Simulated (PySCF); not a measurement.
## Identify the compound

The spectra below were simulated for a compound C₈H₉NSi.

$^{1}$H NMR (500 MHz, computed): δ 7.74 (d, 2H), 6.72 (d, 2H), 4.81 (s, 3H), 3.24 (br s, 1H), 2.66 (s, 1H).

$^{13}$C{$^{1}$H} NMR (computed): δ 152.4 (C), 141.2 (CH, 2C), 118.1 (CH, 2C), 115.7 (C), 89.5 (C), 84.4 (CH).

- NMR shieldings at PBE0/pcSseg-1/GIAO
- geometry from GFN2-xTB
- program: PySCF
- rapidly exchanging positions averaged, no solvent model, non-relativistic, one computed conformer

Referencing at the same level of theory: $^{1}$H (σ = 31.72 ppm) and $^{13}$C (σ = 186.93 ppm) vs TMS.

Q: Which of these isomers gave the spectra?
A. C#C[SiH2]n1ccc(C=C)c1
B. C#CC(=C)C(=C)[SiH2]CC#N
C. C#C[SiH2]/C(=C/C#N)C(=C)C
D. C#Cc1ccc(N[SiH3])cc1

A: D. 

- Rings plus π bonds: 6 (1 ring in the answer).
- 6 carbon signals for 8 carbons: some carbons are equivalent by symmetry or fast rotation.
- Carbon types of the structure: 3 × C, 5 × CH, leaving 4 H on heteroatoms.
- δC 152.4: aromatic carbon bearing nitrogen; an ipso carbon deshielded by its heteroatom.
- δC 141.2, 118.1: aromatic CH.
- δC 115.7: substituted aromatic carbon.
- δC 89.5: alkyne carbon; sp carbons lie upfield of alkene carbons because the cylindrical π system leaves one tensor component strongly shielded.
- δC 84.4: terminal alkyne carbon; the triple bond shields along its axis, which puts it between sp3 and sp2 carbons.

The others: C#C[SiH2]/C(=C/C#N)C(=C)C would give 8 carbon signals, not 6; C#CC(=C)C(=C)[SiH2]CC#N would give 8 carbon signals, not 6; C#C[SiH2]n1ccc(C=C)c1 would give 8 carbon signals, not 6.

OH/NH shifts are gas-phase values; hydrogen bonding in solution moves them, usually downfield. Shifts are as computed. Against solution values, carbons near 30 ppm lie about +3 ppm off and those near 130 ppm about +5 ppm. Of 1309 compounds with measured shifts, 239 miss one by over three times the rms of a fit or turn the order of signals round; such compounds aren't used in these exercises. Multiplicities follow the n + 1 count of equivalent neighbours, as no J values were calculated; m marks all less simple cases, F and P coupling included.

Timing: 4 timed runs behind this (PBE0/pcSseg-1 NMR shielding; inputs of 19 atoms) took 81 s to 1.7 min of wall time each, on one thread of Arm Neoverse N1. The hosts were shared with other jobs.
